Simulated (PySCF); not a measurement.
The aim was a calculation of bromotrifluoromethane (CBrF3), singlet, geometry from GFN2-xTB with M062X/cc-pVDZ (PySCF).

Here is a job for PySCF.
```python
from pyscf import gto, scf, dft

mol = gto.M(
    atom='''
F 
C  1 1.318708
F  2 1.318708 1 108.852883
F  2 1.318708 3 108.852883 1 118.516308
Br 2 1.939425 4 110.082697 3 -120.741847
''',
    basis='cc-pvdz',
    charge=0,
    spin=0,
    verbose=4,
)

mf = dft.RKS(mol)
mf.xc = 'm062x'
mf.kernel
print('E =', mf.e_tot)
```

Output, abridged:

```
PySCF version 2.14.0

[INPUT] verbose = 4
[INPUT] num. atoms = 5
[INPUT] num. electrons = 68
[INPUT] charge = 0
[INPUT] spin (= nelec alpha-beta = 2S) = 0
[INPUT] symmetry False subgroup None
[INPUT] Mole.unit = angstrom
[INPUT] Symbol           X                Y                Z      unit          X                Y                Z       unit  Magmom
[INPUT]  1 F      0.000000000000   0.000000000000   0.000000000000 AA    0.000000000000   0.000000000000   0.000000000000 Bohr   0.0
[INPUT]  2 C      1.318708000000   0.000000000000   0.000000000000 AA    2.491996958273   0.000000000000   0.000000000000 Bohr   0.0
[INPUT]  3 F      1.744834378058   0.000000000000   1.247961176955 AA    3.297259107255   0.000000000000   2.358304838535 Bohr   0.0
[INPUT]  4 F      1.744834393715   1.096560104617  -0.595787733011 AA    3.297259136842   2.072198276850  -1.125875643767 Bohr   0.0
[INPUT]  5 Br     1.984660127584  -1.565544795624  -0.931099665603 AA    3.750464091479  -2.958450899467  -1.759523362664 Bohr   0.0

nuclear repulsion = 367.88631947286
number of shells = 26
number of NR pGTOs = 181
number of NR cGTOs = 83
basis = cc-pvdz
ecp = {}
E = 0
```

Problem. Find the mistake and give the fix.

Solution. mf.kernel was named but not called. No SCF is run; the script ends without an error and prints an energy of 0. Mend: mf.kernel().
```diff
 mf.xc = 'm062x'
-mf.kernel
-print('E =', mf.e_tot)
+mf.kernel()
```
The mended run converges to -2911.71603 Eh.
